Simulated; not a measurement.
W(CtBu)Me3 (C₈H₁₈W), relaxed as a singlet with RKS PBE-D4/def2-SVP, starting from the GFN2-xTB geometry. Force threshold 0.03 eV/Å.

In the def2 sets W takes a core potential; there is no spin–orbit coupling. The restricted singlet is unstable towards broken spin symmetry in Hartree–Fock (as tested in another run); at PBE-D4/def2-SVP this wasn't settled. The relaxation made no stability test and no search for a lower SCF solution.

Start:

Cartesian coordinates in Å:
```
W -0.606 0.683 -1.408
C 0.066 -0.079 0.158
C 0.591 -0.664 1.366
C -0.303 -1.846 1.777
C 2.024 -1.155 1.099
C 0.597 0.403 2.474
H -1.319 -1.500 1.951
H 0.079 -2.306 2.686
H -0.324 -2.589 0.983
H 2.439 -1.605 1.999
H 2.652 -0.321 0.795
H 2.021 -1.893 0.301
H -0.413 0.762 2.650
H 1.216 1.245 2.175
H 0.991 -0.019 3.397
C -2.527 1.462 -0.760
H -2.972 1.982 -1.626
H -2.449 2.178 0.068
H -3.214 0.663 -0.448
C -0.702 -1.018 -2.754
H -1.040 -0.635 -3.732
H -1.422 -1.775 -2.413
H 0.266 -1.517 -2.895
C 0.897 2.177 -1.883
H 1.906 1.763 -1.998
H 0.945 2.968 -1.122
H 0.600 2.638 -2.842
```

```tsv
step	energy (eV)	largest force component (eV/Å)	SCF passes
1	-10397.5964	5.221	25
2	-10397.9482	1.288	27
3	-10398.0189	0.340	21
4	-10398.0227	0.140	23
5	-10398.0233	0.012	23
```

Force components are those of the run's own axes.

End:

Cartesian coordinates in Å:
```
W -0.6035 0.6846 -1.4094
C 0.0309 -0.0372 0.0750
C 0.5722 -0.6447 1.3260
C -0.3231 -1.8343 1.7429
C 2.0134 -1.1413 1.0673
C 0.5804 0.4207 2.4465
H -1.3637 -1.4999 1.9282
H 0.0625 -2.3030 2.6734
H -0.3475 -2.6078 0.9491
H 2.4376 -1.5982 1.9868
H 2.6713 -0.3032 0.7611
H 2.0305 -1.9028 0.2618
H -0.4444 0.7948 2.6437
H 1.2132 1.2861 2.1644
H 0.9807 -0.0101 3.3890
C -2.4753 1.4425 -0.7723
H -2.9894 1.9506 -1.6238
H -2.3665 2.1680 0.0633
H -3.1292 0.6220 -0.4018
C -0.6944 -0.9821 -2.7123
H -1.0757 -0.6628 -3.7124
H -1.3729 -1.7657 -2.3078
H 0.3018 -1.4579 -2.8454
C 0.8681 2.1380 -1.8621
H 1.8772 1.6863 -1.9805
H 0.9459 2.8879 -1.0435
H 0.6001 2.6697 -2.8072
```

By distances, no bond broke or formed. The bond that changes most is W1–C2, from 1.87 to 1.77 Å (atoms count from 1).

No frequencies were taken in this run, so the end may be a saddle point.

Run time 18 s (4 threads of Arm Neoverse V2 on a shared host).
